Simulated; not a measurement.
Computed with an electronic-structure code on PBE0-D4/def2-TZVP structures; ΔE is electronic, products minus reactants. CBS: MP2 limit from def2 TZ/QZ plus the TZ coupled-cluster correction, frozen cores. This one scheme is used for every species. Each species was taken in one conformer, which may not be the lowest.

Consider the cleavage of the Al–Al bond: `[CH3][AlH][AlH][F]` + `N[SiH3]` → `[F][AlH][NH][SiH3]` + `[CH3][AlH2]`.

`[CH3][AlH][AlH][F]`:

Z-matrix (Å, degrees):
```
C
Al 1 1.958
H 1 1.095 2 110.4
H 1 1.096 2 109.5 3 116.6
H 1 1.091 2 114.4 3 -122.3
Al 2 2.599 1 123.6 3 129.2
H 2 1.598 1 117.1 3 -51.4
F 6 1.662 2 115.8 1 -86.5
H 6 1.593 2 130.4 1 93.6
```

`N[SiH3]`:

```xyz
7

N     0.400   -0.887   -0.437
Si   -0.148    0.594    0.245
H     0.014   -1.206   -1.311
H     0.605   -1.667    0.166
H    -0.103    1.630   -0.819
H    -1.536    0.585    0.798
H     0.769    0.951    1.358
```

`[F][AlH][NH][SiH3]`:

Cartesian coordinates in Å:
```
F 0.357 -3.143 -0.232
Al 0.544 -1.618 0.368
N -0.304 -0.309 -0.471
Si -0.304 1.378 -0.101
H 1.443 -1.380 1.630
H -0.860 -0.572 -1.275
H 0.232 2.200 -1.221
H 0.563 1.559 1.092
H -1.670 1.885 0.209
```

`[CH3][AlH2]`:

```xyz
7

C    -0.175    0.343    0.808
Al    0.209   -0.374   -0.965
H    -1.073    0.966    0.824
H    -0.354   -0.484    1.507
H     0.657    0.922    1.215
H    -0.964   -0.637   -2.005
H     1.700   -0.736   -1.385
```

| species | CCSD/def2-SVP energy (Eh) |
| --- | --- |
| `[CH3][AlH][AlH][F]` | -624.34651 |
| `N[SiH3]` | -346.48850 |
| `[F][AlH][NH][SiH3]` | -688.05067 |
| `[CH3][AlH2]` | -282.82931 |

**Question.** Work out ΔE.

**Answer.** ΔE = (-688.05067) + (-282.82931) − (-624.34651) − (-346.48850) = -0.04497 Eh = -118.1 kJ/mol. CCSD(T)/CBS gives -107.4 kJ/mol.

Largest T1 diagnostic among the species: 0.012.

The D4 term adds −4.5 kJ/mol with B3LYP and −2.2 kJ/mol with PBE0; it sums over pairs of atoms, weighted by their polarisabilities, and B3LYP, whose exchange is more repulsive, gets the larger term. At CCSD(T), def2-SVP lies −10.8 kJ/mol from the extrapolated value and def2-TZVPP −0.8 kJ/mol.

B3LYP here is the variant with VWN-RPA as its local correlation; programs differ in this.

Wall-clock times of runs on species here (7 to 9 atoms): CCSD(T)/def2-SVP single point (4 runs), 0.3 to 3.1 s each; PBE0-D4/def2-TZVPP single point (4 runs), 0.6 to 3.5 s each; PBE0-D4/def2-TZVP relaxation (4 runs), 4 s to 5.3 min each; CCSD(T)/def2-TZVPP single point (4 runs), 3.6 to 87 s each; PBE0-D4/def2-TZVP vibrational analysis (4 runs), 15 s to 2.3 min each. They ran on 2 to 4 threads of Arm Neoverse V1 or Arm Neoverse V2 (where recorded). Some hosts were shared, so the times are rough. The program was a development build.
